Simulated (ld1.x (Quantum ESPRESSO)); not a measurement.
**nickel (Ni): excitation energies, all-electron against ultrasoft**

```json
{
 "Element": "nickel",
 "Generator": "ld1.x (Quantum ESPRESSO) 7.5",
 "Type": "ultrasoft",
 "Functional": "PBE",
 "Relativity": "non-relativistic",
 "Frozen core": "[Ne]",
 "Valence charge": "18",
 "Reference configuration": "3s2 3p6 3d8 4s1.75 4p0.25",
 "Partial waves": "3s (bound): rcut 1.00, rcutus 1.15 bohr; 4s (bound): rcut 1.00, rcutus 1.15 bohr; 3p (bound): rcut 1.10, rcutus 1.25 bohr; 4p (bound): rcut 1.10, rcutus 1.25 bohr; 3d (bound): rcut 0.80, rcutus 1.00 bohr; 3d channel at -0.3 Ry: rcut 0.80, rcutus 1.00 bohr",
 "Local potential": "all-electron potential smoothed inside 0.75 bohr (lloc = -1)",
 "Core correction": "a·sin(br)/r model core inside 0.55 bohr",
 "Augmentation charge": "PSQ, inside the norm-conserving radii"
}
```

Energies are relative to the spin-unpolarised reference configuration 3s2 3p6 3d8 4s1.75 4p0.25; without spin polarisation the order of configurations can differ from experiment.

Its overlap operator is not positive definite in a basis up to 400 Ry (lowest eigenvalue p -0.41), so the file is unfit for use: the generalised eigenproblem breaks down once the basis is large enough, and its test numbers describe a broken file.

```json
{"valence configuration": "3s2 3p6 3d8 4s2 4p0", "charge": "0", "ΔE all-electron (eV)": "-1.075", "error AE − PS (meV)": "0.0"}
{"valence configuration": "3s2 3p6 3d8 4s1 4p0", "charge": "+1", "ΔE all-electron (eV)": "8.075", "error AE − PS (meV)": "+0.1"}
{"valence configuration": "3s2 3p6 3d8 4s0 4p0", "charge": "+2", "ΔE all-electron (eV)": "25.147", "error AE − PS (meV)": "+1.0"}
{"valence configuration": "3s1 3p6 3d8 4s2 4p0", "charge": "+1", "ΔE all-electron (eV)": "115.336", "error AE − PS (meV)": "+2.0"}
{"valence configuration": "3s2 3p6 3d8 4s0 4p2", "charge": "0", "ΔE all-electron (eV)": "8.070", "error AE − PS (meV)": "-0.2"}
{"valence configuration": "3s2 3p6 3d7 4s2 4p0", "charge": "+1", "ΔE all-electron (eV)": "15.445", "error AE − PS (meV)": "+9.1"}
{"valence configuration": "3s2 3p6 3d7 4s2 4p1", "charge": "0", "ΔE all-electron (eV)": "9.844", "error AE − PS (meV)": "+6.4"}
```

Levels in the configuration 3s2 3p6 3d8 4s0 4p0:

```json
{"level": "3s", "all-electron (eV)": "-127.592", "pseudo (eV)": "-127.583"}
{"level": "3p", "all-electron (eV)": "-90.265", "pseudo (eV)": "-90.234"}
{"level": "3d", "all-electron (eV)": "-28.561", "pseudo (eV)": "-28.566"}
```

The ghost test of this file was not conclusive.

Run time: the run behind this took 2.7 s of wall time on one thread (processor not recorded).
